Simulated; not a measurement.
Geometry optimisation, RHF/def2-SVP.

Input:

```yaml
crystal:
  periodic: [false, false, false]
  atoms:
    - { symbol: W, position_ang: [0.0, 0.0, 0.0] }
    - { symbol: O, position_ang: [0.0, 0.0, 2.29] }
    - { symbol: H, position_ang: [-0.9095, -0.2814, 2.6271] }
    - { symbol: F, position_ang: [1.85, 0.0, 0.0] }
    - { symbol: F, position_ang: [0.0, 1.85, 0.0] }
    - { symbol: O, position_ang: [-1.94, 0.0, 0.0] }
    - { symbol: H, position_ang: [-2.2771, -0.1263, 0.9437] }
    - { symbol: F, position_ang: [0.0, -1.85, 0.0] }
    - { symbol: F, position_ang: [0.0, 0.0, -1.85] }
    - { symbol: P, position_ang: [1.8007, 1.8758, 0.864] }
    - { symbol: H, position_ang: [2.8278, 1.2389, 1.6094] }
    - { symbol: H, position_ang: [2.3703, 2.5373, -0.256] }
    - { symbol: H, position_ang: [0.9158, 0.954, 2.0769] }
basis:
  gaussian: { orbitals: def2-SVP }
hamiltonian:
  xc: hf
relax:
  f_tol: 0.15
  max_steps: 25
  restrain:
    - { distance: [0, 9], at: 2.44, k: 30.0 }
    - { distance: [12, 1], at: 1.01, k: 30.0 }
    - { distance: [0, 1], at: 3.14, k: 30.0 }
    - { distance: [12, 9], at: 2.62, k: 30.0 }
```

Run as:

```bash
$ dft run input.yaml --threads 4 --pin off --max-ram 5120MiB --backend cpu --events-out ev --progress --plain --runs-dir out
```

Where does it end, and by what steps?

The run ended unconverged. The restraints hold the end off the free minimum; the threshold counts their pulls, which the force column leaves out. Restrained pairs: W1–P10 (2.74 → 2.47 Å), O2–H13 (1.34 → 0.97 Å), W1–O2 (2.29 → 3.16 Å), P10–H13 (1.76 → 2.64 Å). After 24 steps the energy has fallen by 7.310 eV (the restraints' own energy left out); F5 moved furthest, 2.07 Å.

```csv
step,energy less start (eV),largest force component (eV/Å),accepted
0,0.0000,7.516,yes
1,-0.6686,7.332,yes
2,-1.6131,6.564,yes
3,-2.7591,5.896,yes
4,-4.4195,4.999,yes
5,-5.1884,3.897,yes
6,-5.4327,3.392,yes
7,-5.5913,3.227,yes
8,-5.7082,3.217,yes
9,-5.9688,2.935,yes
10,-6.0660,2.724,yes
11,-6.1000,2.549,yes
12,-6.0482,2.812,yes
13,-6.1252,2.965,yes
14,-6.2789,2.204,yes
15,-6.3826,2.520,yes
16,-6.5054,2.112,yes
17,-6.6231,2.113,yes
18,-6.7197,2.578,yes
19,-6.8624,2.889,yes
20,-6.9981,2.197,yes
21,-7.0986,2.376,yes
22,-7.1662,2.467,yes
23,-7.2241,2.378,yes
24,-7.3102,1.966,yes
```

```xyz
13
Properties=species:S:1:pos:R:3
W -0.125 -0.022 -0.731
O 0.033 0.344 2.408
H -0.267 -0.512 2.727
F 2.767 1.697 -0.264
F 0.497 1.279 -1.924
O -1.669 0.342 0.307
H -1.601 0.770 1.146
F 0.425 -1.609 0.117
F -1.291 -0.620 -2.139
P 1.575 1.148 0.634
H 2.316 0.413 1.563
H 1.308 2.299 1.394
H 0.670 0.669 3.065
```

The run took 110 s on 4 threads of Intel(R) Xeon(R) Platinum 8259CL CPU @ 2.50GHz (Skylake/Cascade Lake), with other jobs on the host, peak memory 0.56 GiB.
